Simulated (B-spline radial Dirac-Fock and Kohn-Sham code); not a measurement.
These are calculated numbers from an atomic code on a B-spline grid; the model is Dirac-Fock energy differences between relaxed states, corrected for Breit and QED terms. Free neutral atoms.

**Question.** Order these X-ray lines by photon energy, lowest first.
A. Bk Kβ2'
B. Cm Kβ1
C. Au Kβ2''
D. Rn Kβ2'
E. Tl Kβ2'
F. Es Kβ3

**Answer.** C (80070.8 eV), E (84909.5 eV), D (97594.1 eV), B (123382.7 eV), A (130295.1 eV), F (131826.0 eV).
